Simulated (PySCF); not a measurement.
Species: Ti(NHMe)4, C4H16N4Ti (singlet state).
Structure used (PBE0-D3(BJ)/def2-SVP), in Å, numbered top down from 1:
```
atom  x, y, z in Å
Ti1   -0.362   -0.004   -0.232
N2    -0.325   -0.325    1.631
C3     0.465    0.430    2.569
H4    -0.839   -1.085    2.069
H5     1.183   -0.196    3.134
H6     1.062    1.186    2.031
H7    -0.146    0.976    3.315
N8     1.430    0.205   -0.796
C9     2.544   -0.601   -0.371
H10    1.707    0.967   -1.410
H11    3.330   -0.016    0.147
H12    2.200   -1.371    0.338
H13    3.038   -1.133   -1.208
N14   -1.325    1.568   -0.633
C15   -1.688    2.702    0.173
H16   -1.713    1.623   -1.575
H17   -2.782    2.803    0.315
H18   -1.248    2.605    1.179
H19   -1.325    3.661   -0.245
N20   -1.162   -1.460   -1.122
C21   -0.619   -2.545   -1.894
H22   -2.182   -1.471   -1.105
H23   -0.952   -2.534   -2.950
H24    0.480   -2.480   -1.908
H25   -0.881   -3.540   -1.484
```

The closed-shell ground state was solved at several levels (PySCF, density fitting, gas phase, non-relativistic).

| level | basis functions | total energy (Eh) | HOMO (eV) | LUMO (eV) | gap (eV) | dipole (D) |
| --- | --- | --- | --- | --- | --- | --- |
| PBE/pcSseg-1 (pcSseg-2 on Ti) | 289 | -1229.9097 | -4.68 | -1.29 | 3.39 | 0.29 |
| B3LYP/pcSseg-1 (pcSseg-2 on Ti) | 289 | -1230.6382 | -5.77 | -0.57 | 5.20 | 0.30 |
| PBE0/pcSseg-1 (pcSseg-2 on Ti) | 289 | -1229.9430 | -6.00 | -0.31 | 5.69 | 0.28 |

(1) Estimate the row for wB97X-D/def2-SVPD, a basis of 322 functions; the other rows only guide the guess.

(2) Over all these levels, which gives the widest orbital gap and which the narrowest?

(3) In the pcSseg-1 (pcSseg-2 on Ti) basis, how does the gap go with the fixed share of exact exchange?

(4) How far do the dipole and the HOMO energy spread over the levels?

Answers

(1) Total energy -1230.1390 Eh, HOMO -7.98 eV, LUMO 1.26 eV, gap 9.24 eV, dipole 0.36 D.

(2) wB97X-D/def2-SVPD (range-separated hybrid) has the widest, 9.24 eV, and PBE/pcSseg-1 (pcSseg-2 on Ti) (GGA) the narrowest, 3.39 eV. Functional and basis both differ between the two, so the spread mixes both effects.

(3) PBE (0 %) 3.39 eV; B3LYP (20 %) 5.20 eV; PBE0 (25 %) 5.69 eV. Each rise in the share widens the gap here.

(4) The dipole runs from 0.28 to 0.36 D (mean 0.31 D) and the HOMO from -7.98 to -4.68 eV.

wB97X-D is run here without its empirical dispersion term; that term would change no orbital, density or response property at a fixed geometry.

Wall-clock times with 25 atoms in the input: B3LYP/pcSseg-1 Ti:pcSseg-2 NMR shielding, 1.7 min; PBE/pcSseg-1 Ti:pcSseg-2 NMR shielding, 2.1 min; PBE0/pcSseg-1 Ti:pcSseg-2 NMR shielding, 2.5 min; TDDFT wB97X-D/def2-SVPD, 5 min. They ran on one thread of Arm Neoverse V1. The times give a sense of scale, and aren't a controlled comparison. The hosts were shared, so the times are rough.
